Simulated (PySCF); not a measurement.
Isomers of C6H10S. Level of theory: TDDFT PBE0/def2-SVPD, vertical, gas phase, core orbitals frozen in the response (PySCF). Geometries: GFN2-xTB; one conformer of each isolated species. Triplets are in the Tamm–Dancoff approximation.

Task: Rank by computed lowest singlet excitation energy, lowest first.
A. `C=CCC1CSC1`
B. `CC(=S)C=C(C)C`
C. `CS/C=C\C1CC1`
D. `S[C@H]1[C@@H]2CC[C@H]1C2`

Result: B (2.13 eV), A (4.63 eV), C (5.06 eV), D (5.53 eV).

| SMILES | S1 (eV) | HOMO (eV) | LUMO (eV) | T1 (eV) | f (S1) | α (au) | S1 mainly |
| --- | --- | --- | --- | --- | --- | --- | --- |
| CC(=S)C=C(C)C | 2.13 | -5.90 | -2.19 | 1.73 | 0.000 | 100.7 | H→L (99%) |
| C=CCC1CSC1 | 4.63 | -6.26 | 0.01 | 4.14 | 0.000 | 89.7 | H→L (67%) |
| CS/C=C\C1CC1 | 5.06 | -5.75 | 0.32 | 3.67 | 0.000 | 96.8 | H→L+1 (86%) |
| S[C@H]1[C@@H]2CC[C@H]1C2 | 5.53 | -6.71 | 0.35 | 5.10 | 0.005 | 85.2 | H→L (88%) |

H and L stand for HOMO and LUMO.

- `CC(=S)C=C(C)C`: Löwdin shares by element: HOMO sulfur 72%, carbon 19% or more; LUMO carbon 52% or more, sulfur 30% (atoms not listed hold the other 18%).
- `C=CCC1CSC1`: Löwdin shares by element: HOMO sulfur 70%, carbon 20% or more; LUMO carbon 38% or more, sulfur 35% (atoms not listed hold the other 27%).
- `CS/C=C\C1CC1`: Löwdin shares by element: HOMO carbon 42% or more, sulfur 42% (atoms not listed hold the other 17%); LUMO carbon 57% or more, sulfur 12%, hydrogen 5% or more (atoms not listed hold the other 26%).
- `S[C@H]1[C@@H]2CC[C@H]1C2`: Löwdin shares by element: HOMO sulfur 70%, carbon 14% or more, hydrogen 6% or more; LUMO sulfur 41%, hydrogen 20% or more, carbon 6% or more (atoms not listed hold the other 33%).

Timing: 4 timed runs behind this (TDDFT PBE0/def2-SVPD; inputs of 17 atoms) needed 24 s to 1.8 min of wall time each, on one thread of Intel Xeon 6975P-C or Intel Xeon Platinum 8259CL (where recorded). Some hosts were shared, so the times are rough.
